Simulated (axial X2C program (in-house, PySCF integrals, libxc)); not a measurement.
Levels of RgS by electron attachment to RgS⁺ (EOM-EA-CCSD)

Computed with an axial X2C code built on PySCF integrals: two-component X2C with atomic mean-field Coulomb and Gaunt terms, Gaussian nuclei, basis Rg dyall-acv3z, S dyall-av3z with contracted cores.

R = 2.124 Å (near the PBE0 minimum at charge 0 of the determinant lowest at the starting distance; the state shown can have its own minimum elsewhere).

Levels of RgS obtained by attaching an electron to RgS⁺:

```csv
Ω,binding energy (eV),above lowest (cm⁻¹),attached spinor,one-particle weight
3/2,8.910,0,"58% S pπ, 24% Rg dπ, 6% Rg pπ",0.94
1/2,7.921,7972,"32% Rg pσ, 17% Rg dσ, 17% S pσ",0.94
1/2,4.401,36364,"63% Rg pπ, 15% S dπ",0.79
3/2,3.254,45621,"71% Rg pπ, 10% S dπ, 10% S pπ",0.85
```

This point took 50 s on 1 thread of Arm Neoverse N1, on a shared host.

Reference electrons by ω block (each with its −ω partner): 1/2: 35, 3/2: 18, 5/2: 8, 7/2: 2. 16 electrons of RgS⁺ correlated (inner shells frozen), 92 natural virtual spinors (a truncated set); levels can be off by some tenths of an eV. Roots sought by Ω: (1/2: 5, 3/2: 4, 5/2: 2, 7/2: 1); rows need 60 % one-particle weight and stop where some Ω has no more roots. Missing are any skipped roots, higher Ω and states of a further excitation; these come out far too high here and may in truth be low or lowest. T1 of the reference 0.035 (Lee–Taylor). The reference was not checked to be the lowest state of its species. Number of frozen shells: Rg 6 s, 5 p, 3 d, 2 f; S 2 s, 1 p. Large amplitudes in the reference (orbital relaxation or multireference character) lower the reliability.
